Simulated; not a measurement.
Es+, configuration [Rn] 5f11 7s1.

All-electron calculation, scalar-relativistic Kohn-Sham, PBE, spin-polarised, spherical densities, point nucleus; open shells are filled with parallel spins first (spin-orbit coupling, left out, can overturn this in heavy ions). Program: a radial shooting solver on a logarithmic mesh with Libxc functionals.

Energy parts (eV):
| part | energy |
|---|---|
| total | -920584.00 |
| kinetic | 1124712.28 |
| electron-nucleus | -2368826.81 |
| Hartree | 338236.78 |
| exchange-correlation | -14706.24 |

Orbitals (lengths in bohr, moments of r in powers of bohr; <r^-3> diverges for s and p1/2):
orbital  occ.  eigenvalue (eV)  <r^-3>      <r^2>   <1/r>
1s up       1        -139382.6       -  0.0002103   142.0
1s down     1        -139382.6       -  0.0002103   142.0
2s up       1        -26825.89       -   0.003113   33.45
2s down     1        -26825.87       -   0.003113   33.45
2p up       3        -21607.42   65430   0.002917   26.56
2p down     3        -21607.40   65430   0.002917   26.56
3s up       1        -6932.193       -    0.01999   12.21
3s down     1        -6931.792       -    0.01999   12.21
3p up       3        -5509.835   16340    0.02219   10.31
3p down     3        -5509.407   16340    0.02219   10.31
3d up       5        -4424.818    1685    0.01861   9.473
3d down     5        -4424.480    1685    0.01861   9.474
4s up       1        -1843.615       -    0.09082   5.348
4s down     1        -1843.357       -    0.09082   5.347
4p up       3        -1381.112    4468     0.1086   4.593
4p down     3        -1380.899    4467     0.1086   4.593
4d up       5        -967.8542   426.0     0.1175   4.144
4d down     5        -967.6147   425.9     0.1174   4.144
4f up       7        -547.3005   97.98     0.1117   3.805
4f down     7        -546.9168   97.97     0.1117   3.805
5s up       1        -426.8084       -     0.3727   2.465
5s down     1        -425.6107       -     0.3720   2.469
5p up       3        -279.4389    1140     0.4820   2.093
5p down     3        -277.9013    1145     0.4809   2.096
5d up       5        -138.9370   90.97     0.6530   1.756
5d down     5        -137.1416   91.36     0.6519   1.759
6s up       1         -65.6258       -      1.814   1.043
6s down     1         -64.0050       -      1.827   1.038
6p up       3         -31.8083   168.1      2.989  0.7946
6p down     3         -30.5578   164.9      3.017  0.7896
5f up       7         -12.0059   10.51      1.641   1.177
5f down     4         -10.2497   10.39      1.694   1.168
7s up       1          -9.8452       -      13.79  0.3552
7s down     0          -8.8501       -      13.73  0.3557

The highest occupied level is 7s up at -9.845 eV. For comparison, the ionisation energy in NIST's Atomic Spectra Database is 12.2 eV (semi-empirical). In exact Kohn-Sham theory the highest level is minus the ionisation energy, but local and semilocal functionals leave it too shallow, through self-interaction and a potential that decays too fast; potentials with the right tail come closer. The density falls to 0.001 e/bohr^3 at r = 4.36 bohr. Summed over all electrons, <r^2> = 67.83 bohr^2, which gives a Langevin (diamagnetic) susceptibility term of -53.7 x 10^-6 cm^3/mol. Spin moment in Bohr magnetons: 4.

Run time: the run behind this took 0.54 s (wall time) on one thread (processor not recorded).
